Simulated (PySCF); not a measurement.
PySCF input:

```python
from pyscf import gto, scf, mp, cc as ccmod

mol = gto.M(
    atom='''
    P    -0.00000000   -0.00000000   -0.51471894
    O     0.00000000    0.00000000    0.96509801
    ''',
    basis='cc-pvdz',
    charge=0,
    spin=1,
    symmetry='C2v',
    verbose=4,
)

mf = scf.UHF(mol)
mf.conv_tol = 1e-10
mf.max_cycle = 100
mf.kernel()
mp2 = mp.MP2(mf, frozen=6).run()
cc = ccmod.CCSD(mf, frozen=6)
cc.max_cycle = 100
cc.kernel()
et = cc.ccsd_t()
print(f'E(CCSD(T)) = {cc.e_tot + et:.9f}')
```

**Question.** Predict the final energy.

**Answer.** -415.86999 Eh (CCSD(T)/cc-pVDZ).
